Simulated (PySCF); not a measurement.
Run record: geometry optimisation, SnH2Me(vinyl) (`[H][Sn]([H])([CH3])[CH]=C`).

Method: PBE0-D3(BJ)/def2-SVP geometry optimisation, gas phase, def2 core potentials past Kr (PySCF 2.14.0). Start geometry: GFN2-xTB. A driver script takes a list of jobs; this job's settings line and coordinates (Å) are shown.

Input:
```
{"job": {"xc": "PBE0", "basis": "def2-SVP", "d3": "d3bj", "grid": 1, "maxiter": 30, "shake": 0.03, "kind": "geom"}, "charge": 0, "multiplicity": 1}
Sn     0.647820     0.375150     0.451500
H      0.650650     0.444050     2.110010
H      2.133060     0.441370    -0.074200
C     -0.319230     2.239620    -0.275080
H      0.046310     3.100710     0.105000
H     -1.469260     2.242530     0.039630
H     -0.355490     2.278820    -1.346400
C     -0.353810    -1.306980    -0.265210
C      0.032410    -2.537360    -0.008190
H     -1.335430    -1.178240    -0.755380
H      0.926870    -2.774760     0.485240
H     -0.488440    -3.407680    -0.415940
```

Problem. What does the run print?

Solution. 
```
step   0  E = -333.11900781  max force = 0.078968
step   1  E = -333.14242169  max force = 0.013481
step   2  E = -333.14391878  max force = 0.004779
step   3  E = -333.14414133  max force = 0.002013
step   4  E = -333.14417587  max force = 0.000814
step   5  E = -333.14418865  max force = 0.000419
optimisation converged
```

Energies in Eh; «max force» is the largest Cartesian gradient component in Eh/bohr.

Problem. How much energy does the optimisation release, in kcal/mol?

Solution. E(step 0) − E(last step) = 0.025181 Eh, which is 15.8 kcal/mol.

Problem. Give the first gradient maximum in eV/Å.

Solution. With 1 Eh/bohr = 51.422 eV/Å, 4.061 eV/Å.

In short: final energy -333.14419 Eh after 5 steps; dipole 0.67 D.

Problem. Where do the atoms end?

Solution. 0.067 Å rms from the input after alignment:
```
atom  x, y, z in Å
Sn1    0.6195    0.4545    0.4637
H2     0.6319    0.4721    2.1844
H3     2.2481    0.4228   -0.0892
C4    -0.3892    2.2047   -0.2778
H5     0.0882    3.1146    0.1115
H6    -1.4410    2.1939    0.0407
H7    -0.3507    2.2266   -1.3761
C8    -0.4073   -1.2957   -0.2325
C9     0.0309   -2.5446   -0.0535
H10   -1.3557   -1.1473   -0.7656
H11    0.9692   -2.7704    0.4667
H12   -0.5283   -3.4140   -0.4213
```

Problem. How long does this job take on one thread, Arm Neoverse N1 (aarch64), no GPU (shared host)? And the peak memory of the process?

Solution. About 47 s, with 0.42 GiB resident at the peak, the Python interpreter and its libraries included.
Labels such as C1 count atoms from 1, the log's own numbers from 0.
